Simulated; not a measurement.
One change: `CC[CH2][SbH2]` becomes `CCCN`.

PBE0-D4/def2-TZVP geometries, multiplicity 1. Each molecule was computed in one conformer, which needn't be the lowest.

Elements past krypton have def2 core potentials.

```
                             property  `CC[CH2][SbH2]`
LUMO energy (ωB97M-V/def2-TZVPP) / eV             1.39
HOMO energy (ωB97M-V/def2-TZVPP) / eV            -8.98
    LUMO energy (PBE/def2-TZVPP) / eV            -0.92
    HOMO energy (PBE/def2-TZVPP) / eV            -5.88
 HOMO–LUMO gap (PBE0/def2-TZVPP) / eV             6.72
  HOMO–LUMO gap (PBE/def2-TZVPP) / eV             4.97
```

Q: What does the change do to each property? (An estimate is asked.)

A: Computed: 
```csv
property,`CCCN`,shift
LUMO energy (ωB97M-V/def2-TZVPP) / eV,2.46,1.07
HOMO energy (ωB97M-V/def2-TZVPP) / eV,-9.19,-0.21
LUMO energy (PBE/def2-TZVPP) / eV,0.23,1.15
HOMO energy (PBE/def2-TZVPP) / eV,-5.30,0.58
HOMO–LUMO gap (PBE0/def2-TZVPP) / eV,7.82,1.10
HOMO–LUMO gap (PBE/def2-TZVPP) / eV,5.54,0.57
```

With PBE0 the HOMO rises by 0.12 eV and the LUMO rises by 1.22 eV, so the gap widens by about 1.10 eV. PBE moves the HOMO by 0.58 eV and ωB97M-V by -0.21 eV.

Spin–orbit coupling is left out; it splits and shifts lone-pair levels of the heavy atoms by tenths of an eV.

Positive LUMOs are unbound, so they and the gaps depend on the basis.

Wall times of runs on species here (13 atoms): PBE0-D4/def2-TZVPP single point (2 runs), 2.2 to 4 s each; wB97M-V/def2-TZVPP single point (2 runs), 8.5 to 15 s each; PBE0-D4/def2-TZVP relaxation (2 runs), 14 to 28 s each. They ran on 4 threads of Arm Neoverse V2 or Intel Xeon Platinum 8259CL. The hosts were shared, so the times are rough. The program was a development build.
